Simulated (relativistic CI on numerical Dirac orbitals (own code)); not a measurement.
## What each ingredient does to the levels of Mt⁸⁺

Base calculation: Dirac-Coulomb-Breit CI, KLI orbitals optimised for each configuration, model QED (radiative potential, 1s self-energy scaled to tabulated hydrogen-like ionisation energies), unscaled Slater integrals.

Configurations in the expansion (outside the closed core [Xe] 4f14 5d10 6s2): 5f14 6p6 6d, 5f14 6p6 7s, 5f14 6p6 6f, 5f14 6p6 7p, 5f14 6p5 6d2, 5f14 6p6 6g, 5f14 6p6 7d, 5f14 6p6 8s, 5f13 6p6 6d2, 5f14 6p6 8p, 5f14 6p6 5g, 5f14 6p6 7f. Double excitations out of closed p, d and f shells are left out; levels of such configurations are missing from the list, as are those of other unlisted configurations, and high levels can miss mixing partners.

Variants: (1) configuration mixing switched off; (2) QED terms removed. Shifts of the energy above 5f14 6p6 6d 2D_3/2, in cm⁻¹, for the lowest level and the first level of each name with at least 55 % of one term (blank where a level changes its place among those of its configuration and J or its character, or is not in the variant):

```tsv
Level	Base	Δ(1)	Δ(2)
5f14 6p6 6d 2D_3/2	0	0	0
5f14 6p6 6d 2D_5/2	27187	-1	-56
5f14 6p6 7s 2S_1/2	104527	+26	-932
5f14 6p6 7p 2P°_1/2	197902	+2767	-297
5f14 6p6 7p 2P°_3/2	275003	+398	-281
5f14 6p5 6d2 4D°_1/2	330453	+189	+465
5f14 6p6 6f 2F°_5/2	344526	+14007	+72
5f14 6p6 6f 2F°_7/2	350574	+10503	+113
5f14 6p5 6d2 4G°_9/2	362531	+789	+411
5f14 6p5 6d2 4G°_11/2	370590	+1092	+398
5f14 6p5 6d2 2H°_11/2	393328	+1332	+357
5f14 6p6 7d 2D_3/2	401197	-9	-131
5f14 6p6 7d 2D_5/2	411925	-8	-149
5f14 6p6 8s 2S_1/2	426532	-35	-513
5f14 6p5 6d2 2P°_3/2	435831	+2548	+292
5f13 6p6 6d2 4F°_9/2	444424	-754	-443
5f13 6p6 6d2 4I°_13/2	447345	-5	-451
5f13 6p6 6d2 2K°_15/2	454871	-5	-453
```

At this charge configurations can still be misplaced by up to about 7 % of their energy. Levels and lines within the n = 5 or 6 shells can be off by up to 10 % or somewhat more, and those that change n by about 2 %, since core polarisation is missing. Levels that differ in their count of f electrons can be misplaced by several ten thousand cm⁻¹, since the correlation energy of f electrons is missing or only estimated; rates across such gaps can be off by orders of magnitude.

Ionisation energy from the two ground configurations alone: base 108.705 eV; QED terms removed 108.683 eV. The NIST ASD value (theoretical) is 109 eV.

LS names give the leading component of a level, which can be under half, so a name can repeat, a term be missing and a line seem to break the LS rules.

Cost: 3 timed runs behind this needed 2.2 to 2.3 s of wall time each, on one thread of Intel Xeon Platinum 8488C (Sapphire Rapids). The hosts were shared, so the times are rough.
